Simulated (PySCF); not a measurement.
Isomers of C6H14O, one GFN2-xTB conformer each. Single-point energies are computed at PBE0/pcSseg-1 (PySCF, gas phase, no added dispersion term), electronic only.

```tsv
SMILES	GFN2-xTB relative energy (kcal/mol)
CC[C@@H](C)[C@H](C)O	0.0
CCOC(C)(C)C	0.3
CCC[C@H](C)OC	3.1
```

Conformers: `[CH3:1][CH2:2][C@@H:3]([CH3:4])[C@H:5]([CH3:6])[OH:7]` with C1–C2–C3–C4 78°, C2–C3–C5–C6 73°, C3–C5–O7–H 66°; `[CH3:1][CH2:2][O:3][C:4]([CH3:5])([CH3:6])[CH3:7]` with C1–C2–O3–C4 180°; `[CH3:1][CH2:2][CH2:3][C@H:4]([CH3:5])[O:6][CH3:7]` with C1–C2–C3–C4 -179°, C2–C3–C4–C5 -173°, C3–C4–O6–C7 -161°.

Q: What does PBE0/pcSseg-1 give for the same structures?

A: 
```json
{"SMILES": "CC[C@@H](C)[C@H](C)O", "PBE0/pcSseg-1 E (Eh)": "-311.88213", "PBE0/pcSseg-1 (kcal/mol)": "0.0", "GFN2-xTB (kcal/mol)": "0.0", "point group": "C1"}
{"SMILES": "CCOC(C)(C)C", "PBE0/pcSseg-1 E (Eh)": "-311.87613", "PBE0/pcSseg-1 (kcal/mol)": "3.8", "GFN2-xTB (kcal/mol)": "0.3", "point group": "Cs"}
{"SMILES": "CCC[C@H](C)OC", "PBE0/pcSseg-1 E (Eh)": "-311.87004", "PBE0/pcSseg-1 (kcal/mol)": "7.6", "GFN2-xTB (kcal/mol)": "3.1", "point group": "C1"}
```

Both levels put the same isomer lowest; measured from each level's own lowest isomer, the values differ by up to 4.5 kcal/mol (CCC[C@H](C)OC: 3.1 against 7.6). As drawn, the lowest has an O–H bond, which the highest lacks.

Q: Which frontier levels, dipoles and rotational constants go with these structures?

A: 
```csv
SMILES,"HOMO (eV, PBE0/pcSseg-1)",LUMO (eV),dipole (D),"A, B, C (MHz)"
CC[C@@H](C)[C@H](C)O,-7.60,1.35,1.65,"3427, 1742, 1479"
CCOC(C)(C)C,-7.17,1.42,1.21,"4113, 1561, 1532"
CCC[C@H](C)OC,-7.23,1.55,1.25,"4331, 1381, 1120"
```

Q: As an exercise, what shares would exp(−E/RT) give at 1000 K from these electronic energies alone (no entropy, no degeneracies)?

A: RT = 1.987 kcal/mol: CC[C@@H](C)[C@H](C)O 85.3 %, CCOC(C)(C)C 12.8 %, CCC[C@H](C)OC 1.9 %.

Run times: 3 timed runs behind this (PBE0/pcSseg-1 NMR shielding; inputs of 21 atoms) needed 36 to 58 s of wall time each, on one thread of Arm Neoverse N1 or Intel Xeon Platinum 8488C. The hosts were shared with other jobs, which can slow a run.
